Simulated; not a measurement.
The numbers below are computed, except where a source is named.
Neutral californium, configuration [Rn] 5f10 7s2. Code: a radial shooting solver on a logarithmic mesh with Libxc functionals. Model: scalar-relativistic Kohn-Sham, revPBE, spin-polarised, spherical densities, finite nucleus; open shells are filled with parallel spins first (spin-orbit coupling, left out, can overturn this in heavy ions); Fermi nuclear charge, rms radius 5.84 fm (estimated from 0.836 A^(1/3) + 0.57 fm).

Radial electron density D(r) = 4 pi r^2 rho(r):

r (bohr),D(r) (e/bohr),spin D(r)
0.003305,104.4,0.0000218
0.003941,117.6,0.0000220
0.004662,128.8,0.0000205
0.005515,137.7,0.0000165
0.006524,143.3,0.00000915
0.00778,144.7,-0.00000329
0.009203,141.8,-0.0000210
0.01089,136.0,-0.0000462
0.01288,129.5,-0.0000826
0.01523,125.9,-0.000138
0.01817,129.1,-0.000232
0.02149,141.0,-0.000387
0.02542,160.2,-0.000647
0.03007,180.9,-0.00104
0.03586,195.0,-0.00150
0.04242,193.9,-0.00147
0.05018,179.3,0.000641
0.05936,161.6,0.00881
0.07021,155.9,0.0314
0.08372,169.1,0.0865
0.09904,187.4,0.190
0.1172,188.7,0.364
0.1386,164.1,0.607
0.1653,131.3,0.884
0.1955,121.7,1.06
0.2313,134.7,1.02
0.2736,141.2,0.700
0.3236,119.8,0.240
0.3859,80.99,-0.0175
0.4565,55.67,0.330
0.54,48.92,1.35
0.6388,47.43,2.70
0.7617,40.32,3.80
0.901,30.26,4.10
1.066,22.01,3.65
1.261,16.36,2.75
1.492,11.79,1.78
1.779,7.503,0.960
2.104,4.310,0.463
2.489,2.327,0.201
2.944,1.336,0.0799
3.511,0.8633,0.0243
4.153,0.5942,0.000620
4.912,0.3670,-0.00767
5.811,0.1879,-0.00740
6.874,0.07824,-0.00448
8.197,0.02439,-0.00193
9.697,0.005955,-0.000620
11.47,0.001020,-0.000135
13.57,0.0001169,-0.0000190

D(r) has 4 maxima, at r = 0.00753, 0.0385, 0.109, 0.265 bohr, and minima at 0.0156, 0.0680, 0.189 bohr, inside which lie 1.82, 10.73, 30.16 electrons.

The run behind this needed 0.3 s on one thread (processor not recorded).
